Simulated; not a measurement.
Reactions of ClH₆NO₂Si₂ (`O[SiH](O)N[SiH2]Cl`).

Isolated molecules relaxed with PBE0-D4/def2-TZVP; ΔE leaves out vibrations. CBS: MP2 limit from def2 TZ/QZ plus the TZ coupled-cluster correction, frozen cores. This one scheme is used for every species, atoms too. DFT in def2-TZVPP. No spin–orbit coupling; open shells (•) take unrestricted orbitals. Spin–orbit coupling would lower the free atoms: a little for Cl, O, Si. Bonds to Br are less sure, by a few kJ/mol each and by 10 to 20 or more in all where they break to atoms, as the def2 sets lack core-valence functions. Scalar relativity is left out up to krypton. Each species was taken in one conformer, which may not be the lowest.

```tsv
reaction	ωB97M-V (kJ/mol)	B2PLYP (kJ/mol)	CCSD/CBS(def2) (kJ/mol)	CCSD(T)/CBS(def2) (kJ/mol)
`O[SiH](O)N[SiH2]Cl` + H₂O → `O[SiH2]N[SiH](O)O` + HCl	-2	-5	0	1
`O[SiH](O)N[SiH2]Cl` + H₂ → `O[SiH2]N[SiH2]Cl` + H₂O	102	97	95	98
`O[SiH](O)N[SiH2]Cl` → Cl• + 6 H• + N• + 2 O• + 2 Si•	4416	4332	4351	4417
`O[SiH](O)N[SiH2]Cl` + `SS` → `SS[SiH2]Cl` + `N[SiH](O)O`	12	11	12	10
`O[SiH](O)N[SiH2]Cl` + HBr → `Cl[SiH2]Br` + `N[SiH](O)O`	-18	-22	-22	-20
`O[SiH](O)N[SiH2]Cl` → `N[SiH](O)O` + `[SiH]Cl`	263	259	267	269
`O[SiH](O)N[SiH2]Cl` → `[NH][SiH2]Cl`• + `O[SiH]O`•	535	510	529	537
`O[SiH](O)N[SiH2]Cl` + CH₄ → `C[SiH2]N[SiH](O)O` + HCl	117	117	114	115
`O[SiH](O)N[SiH2]Cl` + H–F → `O[SiH](O)N[SiH2]F` + HCl	-43	-48	-43	-40
`O[SiH](O)N[SiH2]Cl` + `C=C=N` → `C=C=N[SiH2]Cl` + `N[SiH](O)O`	5	-3	2	3
```

Largest T1 diagnostic: 0.015, for `C=C=N`.

Wall-clock times of runs on species here (2 to 15 atoms): PBE0-D4/def2-TZVPP single point (20 runs), 0.05 to 14 s each on 2 to 4 threads, plus one NVIDIA H100 GPU for 4 of the runs; PBE0-D4/def2-TZVP relaxation (20 runs), 0.15 to 82 s each on 2 to 4 threads, plus one NVIDIA H100 GPU for 4 of the runs. They ran on various AMD EPYC, Arm Neoverse and Intel Xeon processors (where recorded). Some hosts and some GPUs were shared with other jobs. The program was a development build.
